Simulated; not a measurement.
Starting geometry of a relaxation: Hydrogen selenide (intended: SMILES [SeH2]), bond Se1-H2 stretched by 1.4 A.

```xyz
3

Se     0.3440     0.9908     0.0311
H     -1.7078    -0.9648    -0.0191
H      1.3639    -0.0260    -0.0119
```
Charge 0, spin multiplicity 1.

**Question.** What does the optimisation end at, by frozen-core CCSD(T)/def2-TZVP, restricted?

**Answer.** After 9 energy evaluations the energy has fallen by 73.8 kcal/mol and the intended bonds are there. Against the start: Newly counted as bonds: Se1–H2 (2.83 → 1.47 Å). The end point (C2v): minimum.

Final geometry:
```xyz
3

Se    -0.1210     0.6710     0.0239
H     -0.9728    -0.5218    -0.0099
H      1.0939    -0.1493    -0.0139
```

Bonds are judged by distance (1.2 times the sum of covalent radii, 1.32 for bridging hydrogen, 1.5 where pieces are held stiffly; atoms across a flat four-ring of two O, N, S or halogen bridges, and doubly bridged s-block atoms, are not joined).

The first relaxation and Hessian took very roughly 2.1 core-minutes.
